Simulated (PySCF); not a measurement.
Cost against size for one kind of job: delta-SCF UKS SCAN, pcX-2 on the ionised atom, pcseg-1 elsewhere, spin-free X2C in PySCF 2.14.0. Hardware: one thread, x86-64 server, no GPU, on a shared host. Times come from a shared host and carry two figures at best.

```json
{"species (SMILES)": "[CH3][Mg][F]", "atoms": "6", "electrons": "30", "basis functions": "88", "SCF cycles": "46", "core holes": "3", "wall time": "3.6 s"}
{"species (SMILES)": "O=C=C=C=O", "atoms": "5", "electrons": "34", "basis functions": "101", "SCF cycles": "61", "core holes": "3", "wall time": "7.6 s"}
{"species (SMILES)": "F[Si](F)(F)S", "atoms": "6", "electrons": "58", "basis functions": "125", "SCF cycles": "69", "core holes": "5", "wall time": "8.2 s"}
{"species (SMILES)": "O=C(O)C(F)(F)F", "atoms": "8", "electrons": "56", "basis functions": "134", "SCF cycles": "92", "core holes": "5", "wall time": "?"}
{"species (SMILES)": "CNC(C)=S", "atoms": "12", "electrons": "48", "basis functions": "151", "SCF cycles": "104", "core holes": "6", "wall time": "?"}
{"species (SMILES)": "C=NCCS", "atoms": "12", "electrons": "48", "basis functions": "151", "SCF cycles": "105", "core holes": "6", "wall time": "35 s"}
{"species (SMILES)": "C#CCCCC#N", "atoms": "14", "electrons": "50", "basis functions": "164", "SCF cycles": "144", "core holes": "7", "wall time": "?"}
```

**Question.** Estimate the withheld figures.

**Answer.** `O=C(O)C(F)(F)F`: 29 s; `CNC(C)=S`: 50 s; `C#CCCCC#N`: 76 s.

**Question.** With all rows, how does the wall time grow with the number of basis functions N?

**Answer.** A straight line through log(time) against log(N) has slope 4.7 between N = 88 and 164, and the rows scatter about it by a factor of about 1.5 (standard error of the fit). This is a fit to these rows, whose iteration counts differ, not the method's formal scaling.

**Question.** Which species took longest, and how many times the shortest run?

**Answer.** `C#CCCCC#N`, at 76 s: about 21 times the shortest (3.6 s).
